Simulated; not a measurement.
`C=[N][In]([F])[SH]` + H₂O → `[OH][In]([F])[SH]` + `C=N`  (formal hydrolysis of the In–N bond)

Gas-phase electronic energies from the program, PBE0-D4/def2-TZVP geometries. CBS: MP2 limit from def2 TZ/QZ plus the TZ coupled-cluster correction, frozen cores. This one scheme is used for every species. Functionals use def2-TZVPP. B3LYP here is the variant with VWN-RPA as its local correlation; programs differ in this. def2 core potentials past Kr. For In outer-core shells are correlated without core-valence functions, which leaves a few kJ/mol of doubt a bond. One conformer a species, not always the lowest.

(1) Is it downhill or uphill in electronic energy at CCSD(T)/CBS, and by how much? (Best estimate.)

(2) What do these levels give: PBE-D4, r2SCAN-D4, ωB97X-V, B2PLYP, B3LYP, HF/def2-TZVPP, CCSD/def2-TZVPP, CCSD(T)/def2-TZVPP, HF/def2-QZVPP, MP2/def2-QZVPP, HF/CBS(def2), CCSD/CBS(def2)? (An estimate is asked.)

Largest T1 diagnostic among the species: 0.016.

Answers

(1) The calculation gave: Downhill: ΔE = -6.4 kcal/mol.

(2) Computed: PBE-D4 -5.8, r2SCAN-D4 -6.5, ωB97X-V -7.8, B2PLYP -7.2, B3LYP -7.4, HF/def2-TZVPP -8.6, CCSD/def2-TZVPP -7.0, CCSD(T)/def2-TZVPP -6.5, HF/def2-QZVPP -8.6, MP2/def2-QZVPP -5.8, HF/CBS(def2) -8.6, CCSD/CBS(def2) -6.9 kcal/mol.

In def2-TZVPP, CCSD(T) changes the Hartree–Fock value by +2.1 kcal/mol (the triples alone add +0.5 kcal/mol) and MP2 changes it by +2.7 kcal/mol. The D4 term adds +1.0 kcal/mol with B3LYP and +0.6 kcal/mol with PBE0; it sums over pairs of atoms, weighted by their polarisabilities, and B3LYP, whose exchange is more repulsive, gets the larger term.

Wall-clock times of runs on species here (3 to 8 atoms): PBE-D4/def2-TZVPP single point (4 runs), 0.25 to 2.5 s each; PBE0-D4/def2-TZVP relaxation (4 runs), 0.8 to 56 s each. They ran on 2 to 4 threads of AMD EPYC 7R13 or Arm Neoverse V1 (where recorded). Some hosts were shared, and the program was a development build.
